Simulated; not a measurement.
Q: Coulomb parameter of the 3d shell of the chromium ion Cr3+ in the model configuration [Ar] 3d2 4p1, as a second difference U = [E(n + 0.5) + E(n - 0.5) - 2 E(n)] / (0.5)^2 with all orbitals relaxed. "Bare": the charge of the atom changes with n. "Screened": the 4p shell takes up the change at fixed total charge, which measures U(3d,3d) + U(4p,4p) - 2 U(3d,4p). Calculated with a radial shooting solver on a logarithmic mesh with Libxc functionals: scalar-relativistic Kohn-Sham, r2SCAN, spin-unpolarised, spherical densities, finite nucleus; meta-GGA in the generalised Kohn-Sham scheme; Fermi nuclear charge, rms radius 3.6452 fm. Estimate both.

A: U(bare) = 18.559 eV, U(screened by 4p) = 5.267 eV, against the Slater integral F0(3d,3d) = 23.984 eV with frozen orbitals.

Timing: 5 timed runs behind this took 0.11 to 0.16 s of wall time each (median 0.11 s), on one thread (processor not recorded).
